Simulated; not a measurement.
Species: [Mo(CH3)6] (charge 0, multiplicity 1).

**Question.** Give a relaxed geometry from PBE-D3(BJ)/def2-SVP.

**Answer.** the end point of this relaxation.
Z-matrix (Å, degrees):
```
Mo
C 1 2.1201
H 2 1.1060 1 118.59
H 2 1.1100 3 109.37 1 127.48
H 2 1.1161 3 108.95 4 118.14
C 1 2.1202 2 97.18 3 -174.89
H 6 1.1060 1 118.60 2 -76.74
H 6 1.1100 7 109.37 1 127.45
H 6 1.1161 7 108.95 8 118.15
C 1 2.1202 2 97.18 3 -76.68
H 10 1.1060 1 118.58 2 -174.89
H 10 1.1100 11 109.37 1 127.47
H 10 1.1161 11 108.94 12 118.14
C 1 2.1925 2 134.71 3 0.25
H 14 1.1040 1 117.12 2 86.70
H 14 1.1097 15 109.31 1 124.62
H 14 1.1119 15 109.05 16 118.52
C 1 2.1925 2 127.93 3 107.71
H 18 1.1040 1 117.13 2 -99.40
H 18 1.1097 19 109.31 15 98.01
H 18 1.1120 19 109.04 20 118.52
C 1 2.1925 2 75.68 3 50.71
H 22 1.1040 1 117.12 2 172.67
H 22 1.1097 23 109.32 15 160.46
H 22 1.1120 23 109.04 24 118.53
```
